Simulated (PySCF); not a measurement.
C3H9O2Si, charge -1, singlet, at a GFN2-xTB geometry (a state made from the parent by changing its charge) (in this run its highest filled SCF level lies above zero, so its values depend strongly on the basis, on diffuse functions most of all). Base run: B3LYP/STO-3G in PySCF.

PySCF was given this input:
```python
from pyscf import gto, scf, dft

mol = gto.M(
    atom='''
C     2.46842346    0.30477657    0.59119244
C     1.60192143    0.33709671   -0.66871802
O     0.34021329    0.81336480   -0.42774031
Si   -0.75926394   -0.26152185    0.29288622
C    -2.40721014    0.60949017   -0.10839282
O    -0.60552491   -1.73516665   -0.12118654
H     2.01365806   -0.38414541    1.29593960
H     3.48071133   -0.02387669    0.35682533
H     2.50533093    1.29449392    1.04310792
H     1.55114720   -0.68440977   -1.07387705
H     2.08005575    0.98685192   -1.42442120
H    -0.57932770    0.03223762    1.75778108
H    -3.19146877    0.13585944    0.47872011
H    -2.67694303    0.50066257   -1.15560617
H    -2.40978391    1.66986662    0.12804844
''',
    basis='sto-3g',
    charge=-1,
    verbose=4,
)

mf = dft.RKS(mol)
mf.xc = 'b3lyp'
mf.kernel()
mo_i, mo_e, stable_i, stable_e = mf.stability(internal=True, external=True, return_status=True, nroots=6, tol=1e-6)
print('internally stable:', stable_i, ' externally stable:', stable_e)
if not stable_e:
    umf = mf.to_uhf() if not hasattr(mf, 'xc') else mf.to_uks()
    umf.scf_summary = {}
    umf.kernel(umf.make_rdm1(mo_e, umf.mo_occ))
```

The bond that is stretched is that between atoms 13 and 5. A test that says stable can miss a lower solution.

Variants of this job, named by their change:

| change | ΔE vs base (eV) | <S^2> | E after following the instability (Eh) | <S^2> there | HOMO-LUMO gap (eV) | stability test says | outcome |
|---|---|---|---|---|---|---|---|
| base | 0.00 | 0.000 | - | - | 8.63 | stable | converged |
| bond × 1.25 | 0.87 | 0.000 | - | - | 6.68 | stable | converged |
| bond × 1.5 | 2.49 | 0.000 | - | - | 3.50 | stable | converged |
| bond × 1.8 | 4.30 | 0.000 | -552.51411 | 0.15 | 1.89 | external instability | converged |
| bond × 2.2 | 5.97 | 0.000 | -552.45592 | 0.34 | 1.48 | external instability | converged |
| bond × 3.0 | - | - | - | - | - | - | not converged |

Where a bond breaks into two radicals, a solution with restricted orbitals usually stops being the lowest and lies too high; an unrestricted one lies lower at the price of spin contamination, which <S^2> shows.
